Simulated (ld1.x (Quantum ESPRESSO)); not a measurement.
## Building the ultrasoft potential for americium (PBE, scalar-relativistic).

Input for ld1.x (Quantum ESPRESSO) 7.5:

```
&input
   title='Am', zed=95., rel=1, dft='PBE', iswitch=3,
   config='[Rn] 5f7 6d0.5 7s1.5 7p0',
   nld=4, rlderiv=4.85, eminld=-2.0, emaxld=5.0, deld=0.02
 /
 &inputp
   pseudotype=3, tm=.true., lloc=-1, rcloc=3.95,
   nlcc=.true., new_core_ps=.true.,
   file_pseudopw='Am.UPF', file_wfcaegen='ae.wfc', file_wfcncgen='nc.wfc', file_beta='beta', file_chi='chi', file_wfcusgen='us.wfc'
 /
8
7S  1  0   1.50   0.00  2.95  3.85  0.0
7S  1  0   0.00   3.30  2.95  3.85  0.0
7P  2  1   0.00   0.00  4.00  4.45  0.0
7P  2  1   0.00   1.10  4.00  4.45  0.0
6D  3  2   0.50   0.00  2.85  3.75  0.0
6D  3  2   0.00   4.20  2.85  3.75  0.0
5F  4  3   7.00   0.00  1.45  1.75  0.0
5F  4  3   0.00   0.40  1.45  1.75  0.0
 &test
   configts(1)='5f7 6d0.5 7s1.5 7p0'
 /
```

Command:

```bash
ld1.x < Am.in > Am.out
```

Output (shortened: banner, matrices, multipoles, cross overlaps and the repeated all-electron block are left out):

```
[... start of the log left out ...]
       Setting wfc to zero for this iteration
       (This warning will only be printed once per wavefunction)

       Zero norm: self consistency problem; state:  2 (l=  2, j=0.0)
       Zero norm: self consistency problem; state:  3 (l=  0, j=0.0)
       Zero norm: self consistency problem; state:  1 (l=  3, j=0.0)
       Zero norm: self consistency problem; state:  2 (l=  2, j=0.0)
       Zero norm: self consistency problem; state:  3 (l=  0, j=0.0)
       Zero norm: self consistency problem; state:  1 (l=  3, j=0.0)
       Zero norm: self consistency problem; state:  2 (l=  2, j=0.0)
       Zero norm: self consistency problem; state:  3 (l=  0, j=0.0)
       Zero norm: self consistency problem; state:  1 (l=  3, j=0.0)
       Zero norm: self consistency problem; state:  2 (l=  2, j=0.0)
       Zero norm: self consistency problem; state:  3 (l=  0, j=0.0)
       Zero norm: self consistency problem; state:  1 (l=  3, j=0.0)
       Zero norm: self consistency problem; state:  2 (l=  2, j=0.0)
       Zero norm: self consistency problem; state:  3 (l=  0, j=0.0)
       Zero norm: self consistency problem; state:  1 (l=  3, j=0.0)
       Zero norm: self consistency problem; state:  2 (l=  2, j=0.0)
       Zero norm: self consistency problem; state:  3 (l=  0, j=0.0)
       Zero norm: self consistency problem; state:  1 (l=  3, j=0.0)
       Zero norm: self consistency problem; state:  2 (l=  2, j=0.0)
       Zero norm: self consistency problem; state:  3 (l=  0, j=0.0)
       Zero norm: self consistency problem; state:  1 (l=  3, j=0.0)
       Zero norm: self consistency problem; state:  2 (l=  2, j=0.0)
       Zero norm: self consistency problem; state:  3 (l=  0, j=0.0)
       Zero norm: self consistency problem; state:  1 (l=  3, j=0.0)
       Zero norm: self consistency problem; state:  2 (l=  2, j=0.0)
       Zero norm: self consistency problem; state:  3 (l=  0, j=0.0)

 %%%%%%%%%%%%%%%%%%%%%%%%%%%%%%%%%%%%%%%%%%%%%%%%%%%%%%%%%%%%%%%%%%%%%%%%%%%%%%
     Error in routine run_pseudo (1):
     Errors in PS-KS equation
 %%%%%%%%%%%%%%%%%%%%%%%%%%%%%%%%%%%%%%%%%%%%%%%%%%%%%%%%%%%%%%%%%%%%%%%%%%%%%%

     stopping ...
```

The run stopped because the pseudo-atom solver did not find the valence states with the expected number of nodes, which is the usual sign of a ghost state.

The run took about 1.1 s on one core of a shared server CPU.
